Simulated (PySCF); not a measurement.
Point groups of optimised structures. Level of theory: PBE0/pcSseg-1 in PySCF (dipole) on a GFN2-xTB geometry, gas phase. The symmetry is that of the one conformer found, every atom within 0.08 Å of its image; none is proved a minimum here.

Task: `[CH3:1][CH2:2][C:3]#[C:4][C:5](=[O:6])[CH:7]=[O:8]` with C4–C5–C7–O8 0°: symmetry, top, dipole?

Result: Cs; asymmetric top; symmetry number 1; 2 operations, which sort the 14 atoms into 12 sets; dipole 2.87 D, in the ab plane, which is the mirror; A, B, C = 3675, 1091, 850.2 MHz.

Task: `[CH3:1][CH2:2][Si@H:3]([CH2:4][F:5])[S:6][CH2:7][SiH3:8]` with C1–C2–Si3–C4 58°, C2–Si3–C4–F5 54°, C2–Si3–S6–C7 -60°, Si3–S6–C7–Si8 -177°: symmetry, top, dipole?

Result: C1; near-prolate asymmetric top; symmetry number 1; this conformer is chiral (no improper operation); dipole 1.82 D; A, B, C = 2182, 509.3, 451.8 MHz.

Task: Point group, rotor type and polarity of `[CH3:1][CH2:2][C:3](=[O:4])[CH2:5][CH3:6]` with C1–C2–C3–O4 12°, C2–C3–C5–C6 -167°?

Result: C2; near-prolate asymmetric top; symmetry number 2; 2 operations, which sort the 16 atoms into 9 sets; this conformer is chiral (no improper operation); dipole 2.71 D, along b, the twofold axis; A, B, C = 8813, 1989, 1698 MHz; heavy atoms equivalent by symmetry: C1/C6, C2/C5.

Task: What symmetry has `[F:1][C:2]([F:3])([F:4])[c:5]1[n:6][n:7][s:8][c:9]1[CH:10]1[CH2:11][CH2:12]1` with S8–C9–C10–C11 -34°?

Result: Cs; asymmetric top; symmetry number 1; 2 operations, which sort the 17 atoms into 13 sets; dipole 5.09 D, in the ab plane, which is the mirror; A, B, C = 1183, 717.6, 503.1 MHz; heavy atoms equivalent by symmetry: F1/F3, C11/C12.

Task: `[CH3:1][CH2:2][P:3]([CH2:4][CH3:5])[CH2:6][S:7][CH3:8]` with C1–C2–P3–C4 -70°, C2–P3–C4–C5 -47°, C2–P3–C6–S7 165°, P3–C6–S7–C8 64°: symmetry, top, dipole?

Result: C1; asymmetric top; symmetry number 1; this conformer is chiral (no improper operation); dipole 1.24 D.

Run times: 5 timed runs behind this (PBE0/pcSseg-1 NMR shielding; inputs of 14 to 23 atoms) needed 15 to 78 s of wall time each (median 45 s), on one thread of various Arm Neoverse and Intel Xeon processors (where recorded). Some hosts were shared with other jobs, which can slow a run.
